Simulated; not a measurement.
Mulliken charges of CH$_{5}$Cl$_{2}$NSi (`CN[SiH](Cl)Cl`) from B3LYP/def2-TZVPP (PBE0-D4/def2-TZVP geometry).

```csv
atom,x (Å),y (Å),z (Å),charge (e)
C1,-0.559,-1.129,0.713,-0.181
N2,-0.117,0.247,0.592,-0.290
Si3,0.694,0.836,-0.768,0.590
Cl4,-0.435,0.848,-2.489,-0.251
Cl5,1.243,2.761,-0.367,-0.232
H6,-1.574,-1.288,0.332,0.108
H7,0.111,-1.781,0.147,0.090
H8,-0.522,-1.454,1.756,0.103
H9,-0.628,0.903,1.161,0.128
H10,1.871,0.004,-1.074,-0.066
```

Problem. By hand: the dipole of these point charges (1 e Å = 4.8032 D).

Solution. Σ q r = (-0.052, -0.561, 0.405) e Å, of length 0.694 e Å = 3.33 D.

Problem. How does the dipole of the full density compare? (Best estimate.)

Solution. Computed: (-0.150, -0.317, 0.367) e Å, 2.44 D; the point charges give 1.36 times that, at 18° from its direction.

Point charges leave out the atoms' own dipoles, such as those of lone pairs, and Mulliken's split depends on the basis, so the two needn't agree.

B3LYP here is the variant with VWN-RPA as its local correlation; programs differ in this.

Wall-clock times of runs on this molecule (10 atoms): PBE0-D4/def2-TZVPP single point, 2.9 s; PBE0-D4/def2-TZVP relaxation, 29 s; PBE0-D4/def2-TZVP vibrational analysis, 2.3 min. They ran on 4 threads of Intel Xeon Platinum 8488C. The hosts were shared, and the program was a development build.
